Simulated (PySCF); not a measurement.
C₅H₇, charge -1, singlet, geometry from GFN2-xTB; HF/3-21G (PySCF).

This input is right and runs as meant.

Input for PySCF:
```python
from pyscf import gto, scf

mol = gto.M(
    atom='''
C    -0.015810    0.126627    0.058519
C    -0.094457    0.809723    1.367089
C    -0.020357   -0.717185    1.283719
C     0.753422   -0.009502   -1.220116
C    -0.764681    0.032123   -1.222085
H     0.909698    1.234616    1.647345
H    -0.922479   -1.296167    1.510828
H     0.885628   -1.316441    1.478104
H     1.228673   -0.953789   -1.486837
H     1.282636    0.849501   -1.628561
H    -1.290888   -0.885119   -1.485429
H    -1.241968    0.916680   -1.638206
''',
    basis='3-21g',
    charge=-1,
    spin=0,
    verbose=4,
)

mf = scf.RHF(mol)
mf.kernel()
```

It converges to -192.11256 Eh.

Edit:
```diff
     atom='''
-C    -0.015810    0.126627    0.058519
-C    -0.094457    0.809723    1.367089
-C    -0.020357   -0.717185    1.283719
-C     0.753422   -0.009502   -1.220116
-C    -0.764681    0.032123   -1.222085
-H     0.909698    1.234616    1.647345
-H    -0.922479   -1.296167    1.510828
-H     0.885628   -1.316441    1.478104
-H     1.228673   -0.953789   -1.486837
-H     1.282636    0.849501   -1.628561
-H    -1.290888   -0.885119   -1.485429
-H    -1.241968    0.916680   -1.638206
+C    -0.02987580    0.23929109    0.11058530
+C    -0.17849862    1.53015525    2.58342408
+C    -0.03846980   -1.35528393    2.42587703
+C     1.42376178   -0.01795605   -2.30568533
+C    -1.44503814    0.06070358   -2.30940608
+H     1.71907968    2.33308554    3.11303130
+H    -1.74323327   -2.44939994    2.85505063
+H     1.67359478   -2.48771348    2.79321206
+H     2.32185573   -1.80239925   -2.80971518
+H     2.42383144    1.60532484   -3.07753438
+H    -2.43942470   -1.67263199   -2.80705421
+H    -2.34697996    1.73227439   -3.09576047
 ''',
```

**Question.** Predict the outcome of the edited job.

**Answer.** Coordinates in bohr were typed where the program reads ångström. The run doesn't converge: `SCF not converged.`.

Edit:
```diff
 mf = scf.RHF(mol)
+mf.max_cycle = 2
 mf.kernel()
```

**Question.** What happens when this is run?

**Answer.** max_cycle is too small for the SCF. The run doesn't converge: `SCF not converged.`.

Edit:
```diff
     charge=-1,
-    spin=0,
+    spin=1,
 )
```

**Question.** Predict the outcome of the edited job.

**Answer.** spin was given the multiplicity 2S+1, but PySCF reads 2S. The program stops before any SCF cycle: `RuntimeError: Electron number 38 and spin 1 are not consistent`.
